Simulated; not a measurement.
Results of a calculation; reference values are marked as such.
Valence configurations of neutral seaborgium (all share [Rn]). Level of theory: Dirac Kohn-Sham, PBE, spin-unpolarised, spherical densities, finite nucleus; open shells are shared between the two j in proportion to 2j + 1; Fermi nuclear charge, rms radius 5.97 fm (estimated from 0.836 A^(1/3) + 0.57 fm) (a radial shooting solver on a logarithmic mesh with Libxc functionals). Energies are relative to 5f14 6d4 7s2; eigenvalues in eV.

valence,E (eV),e(5f5/2),e(5f7/2),e(6d3/2),e(6d5/2),e(7p1/2)
5f14 6d4 7s2,0.000,-31.289,-27.591,-4.581,-3.205,-
5f14 6d4 7s1 7p1,5.678,-33.134,-29.435,-6.166,-4.712,-3.284
5f14 6d3 7s2 7p1,2.976,-34.485,-30.783,-6.933,-5.393,-3.512
5f13.5 6d4 7s1.5 7p1,17.868,-36.572,-32.809,-7.108,-5.501,-3.450
5f14 6d4 7s1.5 7p0.5,2.784,-32.240,-28.542,-5.407,-3.991,-2.813
5f13.5 6d4.5 7s2,13.273,-34.003,-30.241,-5.073,-3.585,-
5f13 6d5 7s2,27.676,-36.729,-32.904,-5.562,-3.964,-
5f13.5 6d5 7s1.5,14.718,-33.397,-29.637,-4.730,-3.284,-
5f14 6d5 7s1,3.227,-30.224,-26.528,-4.004,-2.706,-
5f14 6d4.5 7s1.5,1.586,-30.732,-27.035,-4.276,-2.940,-

NIST lists [Rn] 5f14 6d4 7s2 as the ground configuration; this level of theory agrees among the configurations tried. The energies are those of spherical spin-averaged densities, not of single terms.

Timing: 10 timed runs behind this needed 0.24 to 0.29 s of wall time each (median 0.26 s), on one thread (processor not recorded).
